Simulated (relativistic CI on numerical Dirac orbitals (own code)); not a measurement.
What each ingredient does to the levels of Rf²²⁺

Base calculation: Dirac-Coulomb-Breit CI, orbitals from a KLI potential per configuration, a model potential for QED, unscaled Slater integrals.

CI space (outside the closed core [Xe] 4f14): 5d10 5f2 6s2, 5d10 5f3 6s, 5d10 5f2 6s 6p, 5d10 5f 6s2 6p, 5d10 5f2 6s 6d, 5d10 5f 6s 6p2, 5d10 5f 6s2 5g, 5d9 5f3 6s2, 5d10 5f3 6d, 5d10 5f 6s2 6d, 5d10 5f2 6s 6f, 5d10 6s2 6p2, 5d10 6s 6p3, 5d10 6s 6p2 6d, 5d10 6s2 6d2, 5d10 6s 6p 6d2, 5d10 6s 6d3. Double excitations out of closed p, d and f shells are left out; levels of such configurations are missing from the list, as are those of other unlisted configurations, and high levels can miss mixing partners.

The lowest level and the first level of each name with at least 55 % of one term (blank where a level has no safe partner in the second run):

```
            Level  Base (cm⁻¹)  Shift (cm⁻¹)
5d10 5f2 6s2 3H_4          0.0           0.0
5d10 5f2 6s2 3F_2      13441.2       -1095.5
5d10 5f2 6s2 3H_5      34195.9        +161.1
5d10 5f2 6s2 3F_3      42402.1        -614.7
5d10 5f2 6s2 3P_0      51306.6       -4457.5
5d10 5f2 6s2 3H_6      56828.3       -1064.2
5d10 5f3 6s 5I°_4      72298.2       +3001.5
5d10 5f2 6s2 3P_1      72890.9       -3589.6
5d10 5f2 6s2 3F_4      79495.2        -715.8
5d10 5f3 6s 5I°_5      82650.8       +2274.7
5d10 5f2 6s2 1I_6      84389.4       -2234.8
5d10 5f3 6s 5F°_1      98528.6        +648.5
5d10 5f3 6s 5I°_6     105896.9       +3155.9
5d10 5f3 6s 5G°_2     112002.5        -430.9
5d10 5f3 6s 5I°_7     122658.1       +2510.5
5d10 5f3 6s 5G°_4     138130.9        +102.5
5d10 5f3 6s 3G°_3     139673.9        -605.1
5d10 5f3 6s 5D°_0     144530.6        -973.4
5d10 5f2 6s2 1S_0     146610.7       -7728.5
5d10 5f3 6s 5D°_4     176415.7       -1619.7
5d10 5f3 6s 3P°_0     177360.2        -626.5
```

At this charge transitions that keep the count of f electrons are usually good to a few per cent. Terms inside the open d or f shell come out 10 to 20 % too wide with unscaled integrals. Levels that differ in their count of f electrons can be misplaced by several ten thousand cm⁻¹, since the correlation energy of f electrons is missing or only estimated; rates across such gaps can be off by orders of magnitude.

(1) One thing was changed in a second run, which moved the levels as shown. Which?
A. only the first 3 configurations
B. QED terms removed
C. configuration mixing switched off
D. valence Slater integrals scaled by 0.9
E. Breit term removed

Results:

(1) D. Valence Slater integrals scaled by 0.9. Scaling acts on the splittings between terms and on the mixing, and leaves the fine structure of pure LS terms nearly alone; in jj coupling it moves the levels of one term differently.

LS names give the leading component of a level, which can be under half, so a name can repeat, a term be missing and a line seem to break the LS rules.

Cost: of two timed runs behind this, the shorter needed 3.8 s of wall time and the longer 3.9 s, on one thread of Intel Xeon Platinum 8259CL (Skylake/Cascade Lake). The hosts were shared with other jobs.
